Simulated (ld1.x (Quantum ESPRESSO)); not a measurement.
## Zr: ultrasoft pseudisation with PBE, fully relativistic reference atom.

The input file (ld1.x (Quantum ESPRESSO) 7.5):

```
&input
   title='Zr', zed=40., rel=2, dft='PBE', iswitch=3,
   config='[Kr] 4d2.5 5s1.5 5p0', rel_dist='average',
   nld=5, rlderiv=2.50, eminld=-6.0, emaxld=5.0, deld=0.02
 /
 &inputp
   pseudotype=3, tm=.true., lloc=-2, rcloc=1.60,
   nlcc=.true., new_core_ps=.true.,
   file_pseudopw='Zr.UPF', file_wfcaegen='ae.wfc', file_wfcncgen='nc.wfc', file_beta='beta', file_chi='chi', file_wfcusgen='us.wfc'
 /
6
4S  1  0   2.00   0.00  1.60  1.75  0.0
5S  2  0   1.50   0.00  1.60  1.75  0.0
4P  2  1   6.00   0.00  1.80  2.00  0.0
5P  3  1   0.00   0.00  1.80  2.00  0.0
4D  3  2   2.50   0.00  1.70  2.30  0.0
4D  3  2   0.00   4.65  1.70  2.30  0.0
 &test
   configts(1)='4s2 4p6 4d2.5 5s1.5 5p0'
 /
```

Command:

```bash
ld1.x < Zr.in > Zr.out
```

Output (shortened: banner, matrices, multipoles, cross overlaps and the repeated all-electron block are left out):

```
Program LD1 v.7.5
     --------------------------- All-electron run ----------------------------

     Zr
     dirac relativistic calculation

     atomic number is 40.00
     dft =PBE   lsd =0 sic =0 latt =0  beta=0.20 tr2=1.0E-14
     Exchange-correlation= PBE
                           (   1   4   3   4   0   0   0)
     mesh =1225 r(mesh) = 100.59681 a.u. xmin = -7.00 dx = 0.01250
     1 Ry =  13.60569312 eV, c = 137.03599908

     n l j   nl                  e(Ry)          e(Ha)          e(eV)
     Spin orbit split results
     1 0 0.5 1S 1( 2.00)     -1309.4619      -654.7309    -17816.1366
     2 0 0.5 2S 1( 2.00)      -181.3269       -90.6634     -2467.0778
     2 1 0.5 2P 1( 2.00)      -165.9749       -82.9875     -2258.2039
     2 1 1.5 2P 1( 4.00)      -159.6643       -79.8322     -2172.3440
     3 0 0.5 3S 1( 2.00)       -29.6452       -14.8226      -403.3429
     3 1 0.5 3P 1( 2.00)       -23.9305       -11.9652      -325.5907
     3 1 1.5 3P 1( 4.00)       -22.9259       -11.4630      -311.9229
     4 0 0.5 4S 1( 2.00)        -3.9218        -1.9609       -53.3587
     4 1 0.5 4P 1( 2.00)        -2.3960        -1.1980       -32.5997
     4 1 1.5 4P 1( 4.00)        -2.2667        -1.1334       -30.8404
     3 2 1.5 3D 1( 4.00)       -12.8534        -6.4267      -174.8800
     3 2 2.5 3D 1( 6.00)       -12.6700        -6.3350      -172.3835
     4 2 1.5 4D 1( 1.00)        -0.2192        -0.1096        -2.9829
     4 2 2.5 4D 1( 1.50)        -0.2104        -0.1052        -2.8632
     5 0 0.5 5S 1( 1.50)        -0.3026        -0.1513        -4.1176
     5 1 0.5 5P 1( 0.00)        -0.1005        -0.0502        -1.3669
     5 1 1.5 5P 1( 0.00)        -0.0941        -0.0470        -1.2799
     Averaged results
     1 0     1S 1( 2.00)     -1309.4619      -654.7309    -17816.1366
     2 0     2S 1( 2.00)      -181.3269       -90.6634     -2467.0778
     2 1     2P 1( 6.00)      -161.7679       -80.8839     -2200.9640
     3 0     3S 1( 2.00)       -29.6452       -14.8226      -403.3429
     3 1     3P 1( 6.00)       -23.2608       -11.6304      -316.4788
     4 0     4S 1( 2.00)        -3.9218        -1.9609       -53.3587
     4 1     4P 1( 6.00)        -2.3098        -1.1549       -31.4269
     3 2     3D 1(10.00)       -12.7433        -6.3717      -173.3821
     4 2     4D 1( 2.50)        -0.2140        -0.1070        -2.9111
     5 0     5S 1( 1.50)        -0.3026        -0.1513        -4.1176
     5 1     5P 1( 0.00)        -0.0962        -0.0481        -1.3089

     final scf error:  4.5E-15 reached in  26 iterations

     Etot =   -7197.879423 Ry,   -3598.939712 Ha,  -97932.138567 eV

     Ekin =    7438.476093 Ry,    3719.238046 Ha,  101205.623022 eV
     Encl =  -17373.926596 Ry,   -8686.963298 Ha, -236384.313601 eV
     Eh   =    2965.835640 Ry,    1482.917820 Ha,   40352.249570 eV
     Exc  =    -228.264560 Ry,    -114.132280 Ha,   -3105.697559 eV

     normalization and overlap integrals

     s(1S/1S) =  1.000000  <r> =   0.0371  <r2> =    0.0019  r(max) =   0.0241
     s(2S/2S) =  1.000000  <r> =   0.1623  <r2> =    0.0311  r(max) =   0.1368
     s(2P/2P) =  1.000000  <r> =   0.1387  <r2> =    0.0236  r(max) =   0.1066
     s(2P/2P) =  1.000000  <r> =   0.1430  <r2> =    0.0250  r(max) =   0.1107
     s(3S/3S) =  1.000000  <r> =   0.4583  <r2> =    0.2409  r(max) =   0.4060
     s(3P/3P) =  1.000000  <r> =   0.4549  <r2> =    0.2415  r(max) =   0.3960
     s(3P/3P) =  1.000000  <r> =   0.4654  <r2> =    0.2525  r(max) =   0.4060
     s(4S/4S) =  1.000000  <r> =   1.2154  <r2> =    1.6765  r(max) =   1.0764
     s(4P/4P) =  1.000000  <r> =   1.3529  <r2> =    2.1036  r(max) =   1.1602
     s(4P/4P) =  1.000000  <r> =   1.3846  <r2> =    2.2040  r(max) =   1.1896
     s(3D/3D) =  1.000000  <r> =   0.4505  <r2> =    0.2456  r(max) =   0.3451
     s(3D/3D) =  1.000000  <r> =   0.4540  <r2> =    0.2493  r(max) =   0.3495
     s(4D/4D) =  1.000000  <r> =   2.3824  <r2> =    7.2173  r(max) =   1.6058
     s(4D/4D) =  1.000000  <r> =   2.4166  <r2> =    7.4380  r(max) =   1.6260
     s(5S/5S) =  1.000000  <r> =   3.8158  <r2> =   16.6799  r(max) =   3.1935
     s(5P/5P) =  1.000000  <r> =   5.2919  <r2> =   32.7170  r(max) =   4.2044
     s(5P/5P) =  1.000000  <r> =   5.4311  <r2> =   34.4584  r(max) =   4.3108

     ------------------------ End of All-electron run ------------------------

     --------------------- Generating US pseudopotential ---------------------

      Generating local potential from pseudized AE potential:
      Matching radius rcloc =   1.6000
      Enforcing V''(0)=0 (lloc=-2)

      Local pseudo, rcloc= 1.586 Estimated cut-off energy=    12.48 Ry

      Computing core charge for nlcc:

       r > 0.80 : true rho core
      Core charge pseudized with two Bessel functions
      Integrated core pseudo-charge :  14.71

     Fully relativistic calculation: |psi|^2

     Wfc 4S LC norm =  0.99976601 SC norm =  0.00023386 missing  0.00000013

     Wfc 5S LC norm =  0.99997422 SC norm =  0.00002361 missing  0.00000217

     Wfc 4P LC norm =  0.99980917 SC norm =  0.00019068 missing  0.00000015

     Wfc 4P LC norm =  0.99981659 SC norm =  0.00018281 missing  0.00000060

     Wfc 5P LC norm =  0.99998703 SC norm =  0.00001206 missing  0.00000092

     Wfc 5P LC norm =  0.99998767 SC norm =  0.00000970 missing  0.00000263

     Wfc 4D LC norm =  0.99992674 SC norm =  0.00007315 missing  0.00000011

     Wfc 4D LC norm =  0.99992846 SC norm =  0.00006619 missing  0.00000535

      Wfc   4S  rcut= 1.586  Using Troullier-Martins method
      Wfc-us  4S rcutus= 1.753  Estimated cut-off energy=    17.29 Ry

      Wfc   5S  rcut= 1.586  Using Troullier-Martins method
      Wfc-us  5S rcutus= 1.753  Estimated cut-off energy=    33.52 Ry

      Wfc   4P  rcut= 1.797  Using Troullier-Martins method
      Wfc-us  4P rcutus= 1.986  Estimated cut-off energy=    21.25 Ry

      Wfc   4P  rcut= 1.797  Using Troullier-Martins method
      Wfc-us  4P rcutus= 1.986  Estimated cut-off energy=    21.16 Ry

      Wfc   5P  rcut= 1.797  Using Troullier-Martins method
      Wfc-us  5P rcutus= 1.986  Estimated cut-off energy=    38.20 Ry

      Wfc   5P  rcut= 1.797  Using Troullier-Martins method
      Wfc-us  5P rcutus= 1.986  Estimated cut-off energy=    37.47 Ry

      Wfc   4D  rcut= 1.709  Using Troullier-Martins method
      Wfc-us  4D rcutus= 2.307  Estimated cut-off energy=    21.42 Ry

      Wfc   4D  rcut= 1.709  Using Troullier-Martins method
      Wfc-us  4D rcutus= 2.307  Estimated cut-off energy=    21.40 Ry

      Wfc   4D  rcut= 1.709  Using Troullier-Martins method
      Wfc-us  4D rcutus= 2.307  Estimated cut-off energy=    21.00 Ry

      Wfc   4D  rcut= 1.709  Using Troullier-Martins method
      Wfc-us  4D rcutus= 2.307  Estimated cut-off energy=    20.93 Ry

     ------------------- End of pseudopotential generation -------------------

     Computing logarithmic derivative in   2.50275

       Warning: n=2, l=1 expected 0 nodes, found 1
       Setting wfc to zero for this iteration
       (This warning will only be printed once per wavefunction)

     Computing logarithmic derivative in   2.50275
     Computing the partial wave expansion
     R is outside the sphere for l=    0 j= 0.50
     R is outside the sphere for l=    0 j= 0.50
     R is outside the sphere for l=    1 j= 0.50
     R is outside the sphere for l=    1 j= 0.50
     R is outside the sphere for l=    1 j= 1.50
     R is outside the sphere for l=    1 j= 1.50
     R is outside the sphere for l=    2 j= 1.50
     R is outside the sphere for l=    2 j= 1.50
     R is outside the sphere for l=    2 j= 2.50
     R is outside the sphere for l=    2 j= 2.50

     ---------------------- Testing the pseudopotential ----------------------

     Zr
     dirac relativistic calculation

     atomic number is 40.00   valence charge is 12.00
     dft =PBE   lsd =0 sic =0 latt =0  beta=0.20 tr2=1.0E-14
     mesh =1225 r(mesh) = 100.59681 xmin = -7.00 dx = 0.01250

     n l  j  nl             e AE (Ry)       e PS (Ry)    De AE-PS (Ry)
     1 0 0.5 4S   1( 2.00)       -3.92179       -3.99701        0.07522  !
     2 1 0.5 4P   1( 2.00)       -2.39603       -2.46559        0.06956  !
     2 1 1.5 4P   1( 4.00)       -2.26673       -2.33588        0.06915  !
     3 2 1.5 4D   1( 1.00)       -0.21924       -0.27217        0.05293  !
     3 2 2.5 4D   1( 1.50)       -0.21044       -0.26296        0.05253  !
     2 0 0.5 5S   1( 1.50)       -0.30264       -0.25833       -0.04431  !
     3 1 0.5 5P   1( 0.00)       -0.10047       -0.11502        0.01456  !
     3 1 1.5 5P   1( 0.00)       -0.09407       -0.09439        0.00032

     eps = 8.6E-16  iter = 23

     Etot =   -7197.879423 Ry,   -3598.939712 Ha,  -97932.138567 eV
     Etotps =  -144.734465 Ry,     -72.367232 Ha,   -1969.212710 eV

     Ekin =      28.692686 Ry,      14.346343 Ha,     390.383881 eV
     Encl =    -183.501043 Ry,     -91.750521 Ha,   -2496.658874 eV
     Ehrt =      73.854710 Ry,      36.927355 Ha,    1004.844520 eV
     Ecxc =     -64.077607 Ry,     -32.038804 Ha,    -871.820262 eV
     (Ecc =     -50.413570 Ry,     -25.206785 Ha,    -685.911569 eV)
     Epseu=       0.296789 Ry,       0.148395 Ha,       4.038025 eV

     ---------------------- End of pseudopotential test ----------------------
```

A Bessel basis up to 400 Ry misses an occupied level by 0.60 Ry, so cutoffs and ghosts were not judged. Its overlap operator is not positive definite in a basis up to 400 Ry (lowest eigenvalue p1/2 -21.02), so the file is unfit for use: the generalised eigenproblem breaks down once the basis is large enough, and its test numbers describe a broken file. The potential misses its own reference levels by up to 1.0 eV, so it is not fit for use.

Generation and configuration tests took about 3.2 s on one core of a shared server CPU.
